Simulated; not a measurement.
Results of a calculation; reference values are marked as such.
Correlation energies from several functionals, in hartree. Species: Bi3+ [Hg]; Ga2+ [Ar] 3d10 4s1; Md94+ [He] 2s2 2p3; Rn3+ [Hg] 6p3; Ag+ [Kr] 4d10. Level of theory: non-relativistic Kohn-Sham, PBE, spin-polarised, spherical densities, point nucleus (a radial shooting solver on a logarithmic mesh with Libxc functionals). Every spin shell is full or empty, so the densities are truly spherical. Functionals are evaluated on that one density, not self-consistently.

functional     Bi3+     Ga2+     Md94+     Rn3+      Ag+
PW92        -8.5235  -2.6621  -0.98162  -8.8252  -4.4112
VWN5        -8.5580  -2.6750  -0.98339  -8.8611  -4.4307
Wigner      -4.3536  -1.5311  -0.30222  -4.4466  -2.4688
Chachiyo    -8.4332  -2.6224  -0.95611  -8.7311  -4.3520
PBE         -5.0126  -1.4031  -0.23121  -5.1961  -2.4568
PBEsol      -5.6067  -1.6061  -0.28851  -5.8126  -2.7794
P86         -5.6298  -1.5902  -0.71879  -5.8388  -2.7783
PW91        -5.3799  -1.5256  -0.32769  -5.5779  -2.6538
AM05        -8.0394  -2.4555  -0.88083  -8.3304  -4.1064
TPSS        -5.0110  -1.4050  -0.23745  -5.1917  -2.4586
revTPSS     -5.0505  -1.4253  -0.24118  -5.2326  -2.4879
SCAN        -5.0389  -1.4127  -0.24406  -5.2229  -2.4497
B95         -6.2499  -1.6882  -0.46265  -6.4842  -2.9810
Tao-Mo      -4.9044  -1.3394  -0.20554  -5.0832  -2.3718

Cost: 5 timed runs behind this needed 0.14 to 0.46 s of wall time each (median 0.32 s), on one thread (processor not recorded).
